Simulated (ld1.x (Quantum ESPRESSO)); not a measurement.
How hard is this caesium TM potential?

- Element: caesium (Cs)
- Generator: ld1.x (Quantum ESPRESSO) 7.5
- Type: norm-conserving Troullier–Martins (Kleinman–Bylander form)
- Functional: PBE
- Relativity: scalar-relativistic
- Frozen core: [Kr] 4d10
- Valence charge: 9
- Reference configuration: 5s2 5p6 5d0 6s1 6p0
- Partial waves: 5s (bound): rc 2.32 bohr; 5p (bound): rc 2.96 bohr; 5d (bound, empty): rc 4.44 bohr
- Local potential: all-electron potential smoothed inside 3.02 bohr (lloc = -1)
- Core correction: a·sin(br)/r model core inside 1.30 bohr

Occupied shells without a wave of their own: 6s. They enter only through the test configuration that unscreens the potential, and ld1.x also counts them in the model core charge.

The pseudo-atom Hamiltonian at the reference potential is diagonalised in spherical Bessel functions j_l(qr) that vanish at 20 bohr, with q² up to the cutoff. All-electron valence levels (Ry): 5s -1.9647, 6s -0.1533, 5p -0.9935, 6p -0.0543, 5d -0.0282.

How do the lowest levels (Ry) of each channel move with the cutoff, and are there ghosts?

| cutoff (Ry) | s #1 | s #2 | p #1 | p #2 | p #3 | d #1 | d #2 | f #1 | Σ f·Δε (mRy) |
| --- | --- | --- | --- | --- | --- | --- | --- | --- | --- |
| 8 | -1.9050 | -0.1334 | -0.9923 | -0.0588 | 0.0513 | -0.0276 | 0.0538 | 0.0751 | 135.3 |
| 10 | -1.9398 | -0.1384 | -0.9929 | -0.0615 | 0.0488 | -0.0277 | 0.0538 | 0.0751 | 57.5 |
| 15 | -1.9585 | -0.1414 | -0.9934 | -0.0655 | 0.0449 | -0.0277 | 0.0538 | 0.0751 | 14.0 |
| 18 | -1.9589 | -0.1415 | -0.9935 | -0.0657 | 0.0446 | -0.0277 | 0.0538 | 0.0751 | 12.5 |
| 25 | -1.9621 | -0.1419 | -0.9935 | -0.0658 | 0.0446 | -0.0277 | 0.0538 | 0.0751 | 5.6 |
| 30 | -1.9641 | -0.1421 | -0.9935 | -0.0658 | 0.0446 | -0.0277 | 0.0538 | 0.0751 | 1.5 |
| 40 | -1.9645 | -0.1422 | -0.9935 | -0.0658 | 0.0446 | -0.0277 | 0.0538 | 0.0751 | 0.5 |
| 45 | -1.9646 | -0.1422 | -0.9935 | -0.0658 | 0.0446 | -0.0277 | 0.0538 | 0.0751 | 0.3 |
| 400 | -1.9647 | -0.1422 | -0.9935 | -0.0658 | 0.0446 | -0.0277 | 0.0538 | 0.0751 | 0.0 |

Result: no extra level below or beside the all-electron valence levels (s, p, d, f tested); 10 mRy is reached at 21 Ry and 1 mRy at 35 Ry.

ld1.x takes every shell without a wave as core, so the model core holds the 6s electrons as well and exchange and correlation see them twice. This cancels in the reference configuration, but the file is broken for other ones, and its errors say nothing about a proper core correction. Its largest configuration-test error is +327 meV.

Cost: the calculation behind this took 1.5 s on one thread (processor not recorded).
